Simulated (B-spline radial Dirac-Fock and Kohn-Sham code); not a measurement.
## Elastic scattering of 1.5 keV electrons by neutral americium

Model: relativistic (Dirac) partial waves in the static field of the Dirac-Fock atom with Furness-McCarthy exchange, without polarisation or absorption potentials. Program: a radial atomic solver.

```tsv
θ (°)	dσ/dΩ (a₀²/sr)	Sherman function
0	395	0.000
1	362	0.000
2	282	0.000
3	198	0.000
5	89.4	0.000
7	43.3	-0.001
10	17.0	-0.003
15	5.02	-0.006
20	2.31	0.000
25	1.32	0.018
30	0.844	0.037
40	0.406	0.018
50	0.196	-0.108
60	0.128	-0.128
70	0.142	0.081
80	0.125	0.227
90	0.0471	0.377
100	0.0111	-0.691
110	0.0947	-0.241
120	0.200	-0.088
130	0.169	-0.023
140	0.0366	-0.010
150	0.0474	-0.237
160	0.370	-0.062
170	0.834	-0.023
180	1.06	0.000
```

Task: What integrated cross sections go with this distribution?

Result: The total elastic cross section is 11.3 a₀², the first transport cross section 1.99 a₀² and the second, weighted with (3/2) sin²θ, 1.95 a₀². The mean deflection is ⟨1 − cos θ⟩ = 0.175, and 7.3 % of the collisions scatter beyond 90°.

On this grid of angles the cross section has minima near 60°, 100°, 140°, from interference among the few low partial waves with large phase shifts.

Phase shifts modulo π (rad) for κ = −1 to −5: -1.244, -0.343, 0.774, -1.193, 0.272.

Values without a named source are computed, but for edge energies of neutral atoms, which are taken from tables.
